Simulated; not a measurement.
Species: Se V. Configuration: [Ne] 3s2 3p5 3d10 4s2 4f1 (not the ground configuration).

Method: scalar-relativistic Kohn-Sham, r2SCAN, spin-polarised, spherical densities, finite nucleus; open shells are filled with parallel spins first; meta-GGA in the generalised Kohn-Sham scheme; Fermi nuclear charge, rms radius 4.14 fm; computed with a radial shooting solver on a logarithmic mesh with Libxc functionals.

Energy parts (hartree):
| part | energy |
|---|---|
| total | -2419.13824 |
| kinetic | 2468.86977 |
| electron-nucleus | -5755.06315 |
| Hartree | 952.45163 |
| exchange-correlation | -85.39650 |

Orbitals (lengths in bohr, moments of r in powers of bohr; r(90%) holds 90 % of the orbital's charge):
orbital,occ.,eigenvalue (hartree),<r^4>,<r^2>,r(90%),<r>
1s up,1,-463.8464,0.00001767,0.002617,0.0788,0.04409
1s down,1,-463.8027,0.00001767,0.002617,0.0788,0.04408
2s up,1,-62.42736,0.003534,0.04515,0.303,0.1956
2s down,1,-62.41648,0.003529,0.04513,0.302,0.1956
2p up,3,-55.20498,0.002576,0.03580,0.279,0.1710
2p down,3,-55.16910,0.002575,0.03581,0.279,0.1710
3s up,1,-10.78239,0.2147,0.3691,0.842,0.5669
3s down,1,-10.68755,0.2166,0.3704,0.844,0.5678
3p up,3,-8.47599,0.2573,0.3922,0.882,0.5794
3p down,2,-8.38277,0.2608,0.3943,0.884,0.5808
3d up,5,-4.66970,0.4031,0.4409,0.979,0.5997
3d down,5,-4.59358,0.4138,0.4448,0.984,0.6017
4s up,1,-2.59912,9.821,2.579,2.19,1.513
4s down,1,-2.59298,9.699,2.572,2.18,1.512
4f up,1,-0.71015,224.0,12.07,4.84,3.268

The highest occupied level is 4f up at -19.324 eV. Summed over all electrons, <r^2> = 24.66 bohr^2, which gives a Langevin (diamagnetic) susceptibility term of -19.5 x 10^-6 cm^3/mol.

Timing: the calculation behind this took 0.17 s on one thread (processor not recorded).
